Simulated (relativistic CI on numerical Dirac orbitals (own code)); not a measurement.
# Level scheme of Mt63+

These numbers are calculated, not measured: Dirac-Coulomb-Breit CI, separate exchange-only KLI orbitals for each configuration, model QED (radiative potential, 1s self-energy scaled to tabulated hydrogen-like ionisation energies), unscaled Slater integrals (own radial code, finite nucleus).

CI space (outside the closed core [Ar] 3d10): 4s2 4p6 4d10, 4s2 4p6 4d9 4f, 4s2 4p5 4d10 4f, 4s 4p6 4d10 4f, 4s2 4p6 4d9 5s, 4s2 4p6 4d9 5p, 4s2 4p6 4d9 5d, 4s2 4p5 4d10 5s, 4p6 4d10 4f2, 4p6 4d9 4f3, 4p5 4d10 4f3, 4p6 4d9 4f2 5s, 4p6 4d9 4f2 5p, 4p6 4d9 4f2 5d. Double excitations out of closed p, d and f shells are left out; levels of such configurations are missing from the list, as are those of other unlisted configurations, and high levels can miss mixing partners. These lack a partner that the ground configuration has and come out too high: 4s2 4p5 4d10 5s.

| No. | Configuration | Term | J | E (eV) | % | Next component (%) |
| --- | --- | --- | --- | --- | --- | --- |
| 1 | 4s2 4p6 4d10 | 1S | 0 | 0.00 | 100 |  |
| 2 | 4s2 4p6 4d9 4f | 3P° | 0 | 361.49 | 100 |  |
| 3 | 4s2 4p6 4d9 4f | 3P° | 1 | 368.19 | 67 | 33 3D° |
| 4 | 4s2 4p6 4d9 4f | 3H° | 5 | 373.52 | 54 | 42 1H° |
| 5 | 4s2 4p6 4d9 4f | 3D° | 2 | 375.50 | 53 | 28 3F° |
| 6 | 4s2 4p6 4d9 4f | 3F° | 3 | 380.24 | 55 | 18 3G° |
| 7 | 4s2 4p6 4d9 4f | 3G° | 4 | 381.15 | 50 | 26 1G° |
| 8 | 4s2 4p6 4d9 4f | 3H° | 6 | 410.78 | 100 |  |
| 9 | 4s2 4p6 4d9 4f | 1D° | 2 | 412.87 | 51 | 33 3P° |
| 10 | 4s2 4p6 4d9 4f | 3F° | 4 | 419.93 | 66 | 31 1G° |
| 11 | 4s2 4p6 4d9 4f | 3G° | 5 | 422.92 | 82 | 17 1H° |
| 12 | 4s2 4p6 4d9 4f | 3D° | 3 | 424.12 | 48 | 43 1F° |
| 13 | 4s2 4p6 4d9 4f | 3D° | 1 | 442.15 | 52 | 28 3P° |
| 14 | 4s2 4p6 4d9 4f | 3H° | 4 | 501.94 | 83 | 15 1G° |
| 15 | 4s2 4p6 4d9 4f | 3F° | 2 | 506.07 | 52 | 38 1D° |
| 16 | 4s2 4p6 4d9 4f | 3G° | 3 | 515.02 | 69 | 27 1F° |
| 17 | 4s2 4p6 4d9 4f | 3P° | 2 | 539.76 | 47 | 40 3D° |
| 18 | 4s2 4p6 4d9 4f | 3H° | 5 | 545.27 | 45 | 41 1H° |
| 19 | 4s2 4p6 4d9 4f | 3F° | 3 | 550.58 | 41 | 36 3D° |
| 20 | 4s2 4p6 4d9 4f | 3G° | 4 | 552.43 | 47 | 28 1G° |
| 21 | 4s2 4p6 4d9 4f | 1P° | 1 | 555.96 | 79 | 15 3D° |
| 22 | 4s2 4p5 4d10 4f | 3D | 1 | 845.61 | 100 |  |
| 23 | 4s2 4p5 4d10 4f | 3G | 4 | 853.51 | 54 | 42 1G |
| 24 | 4s2 4p5 4d10 4f | 3D | 2 | 855.13 | 54 | 43 3F |
| 25 | 4s2 4p5 4d10 4f | 3F | 3 | 859.27 | 51 | 23 3G |
| 26 | 4s2 4p5 4d10 4f | 3G | 5 | 890.47 | 100 |  |
| 27 | 4s2 4p5 4d10 4f | 1F | 3 | 896.34 | 44 | 41 3D |
| 28 | 4s2 4p5 4d10 4f | 3F | 4 | 901.98 | 71 | 25 1G |
| 29 | 4s2 4p5 4d10 4f | 1D | 2 | 903.40 | 63 | 25 3D |
| 30 | 4s2 4p6 4d9 5s | 3D | 3 | 1168.72 | 100 |  |
| 31 | 4s2 4p6 4d9 5s | 1D | 2 | 1171.01 | 59 | 41 3D |
| 32 | 4s2 4p6 4d9 5p | 3P° | 2 | 1276.04 | 49 | 35 3D° |
| 33 | 4s2 4p6 4d9 5p | 3F° | 3 | 1277.54 | 45 | 33 1F° |
| 34 | 4s2 4p6 4d9 5s | 3D | 1 | 1299.88 | 100 |  |
| 35 | 4s2 4p6 4d9 5s | 3D | 2 | 1301.25 | 59 | 41 1D |
| 36 | 4s2 4p6 4d9 5p | 3F° | 2 | 1407.46 | 75 | 19 1D° |
| 37 | 4s2 4p6 4d9 5p | 3D° | 1 | 1411.20 | 49 | 33 1P° |
| 38 | 4s2 4p6 4d9 5p | 3F° | 4 | 1584.03 | 100 |  |
| 39 | 4s2 4p6 4d9 5p | 1D° | 2 | 1584.32 | 46 | 39 3P° |
| 40 | 4s2 4p6 4d9 5p | 1P° | 1 | 1584.50 | 57 | 31 3P° |
| 41 | 4s2 4p5 4d10 4f | 3G | 3 | 1586.87 | 73 | 20 1F |
| 42 | 4s2 4p6 4d9 5p | 3D° | 3 | 1589.22 | 71 | 27 1F° |
| 43 | 4s2 4p5 4d10 4f | 3F | 2 | 1598.40 | 44 | 34 1D |
| 44 | 4s2 4p5 4d10 4f | 3D | 3 | 1628.34 | 53 | 31 3F |
| 45 | 4s2 4p5 4d10 4f | 3G | 4 | 1631.21 | 41 | 34 1G |

Energies count from the lowest computed level; ° marks odd parity.

The mean weight of the leading LS term, summed over parents, in these 45 levels is 64 %, and that of the leading jj configuration (from the same eigenvectors) 99 %, so jj coupling describes them better and the LS labels are nominal.

At this charge energies of transitions that change n are usually good to better than 1 %, and those within a shell (Δn = 0) to a few per cent.

LS names give the leading component of a level, which can be under half, so a name can repeat, a term be missing and a line seem to break the LS rules.

The calculation behind this took 3.4 s of wall time on one thread of Arm Neoverse N1. The host was shared, so the time is rough.
